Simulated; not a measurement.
Q: These are the eigenvalues of the occupied orbitals of an atom or ion with whole-number occupations (hartree). Calculated with a radial shooting solver on a logarithmic mesh with Libxc functionals: Dirac Kohn-Sham, PBE, spin-unpolarised, spherical densities, point nucleus.

| orbital | eigenvalue |
|---|---|
| 1s1/2 | -4377.016 |
| 2s1/2 | -914.2955 |
| 2p1/2 | -886.0068 |
| 2p3/2 | -744.9362 |
| 3s1/2 | -314.7918 |
| 3p1/2 | -302.3921 |
| 3p3/2 | -268.6985 |
| 3d3/2 | -249.8382 |
| 3d5/2 | -242.9102 |
| 4s1/2 | -150.9253 |
| 4p1/2 | -145.4355 |
| 4p3/2 | -134.0048 |

Which element is it, and in what charge state? The configuration may be excited. Open shells, if any, are shared by 2j + 1.

A: Z = 92, uranium, charge +57: U57+ in [Ar] 3d10 4s2 4p5. The list shows which subshells hold electrons but not how many an open one holds; the 1s level, -4377 hartree, gives Z - s = 93.6 by -(Z - s)^2/2, which with screening and relativity narrows Z to a few neighbours, and the depths of the outer levels then fix element, charge and occupations together.

The calculation behind this took 0.09 s (wall time) on one thread (processor not recorded).
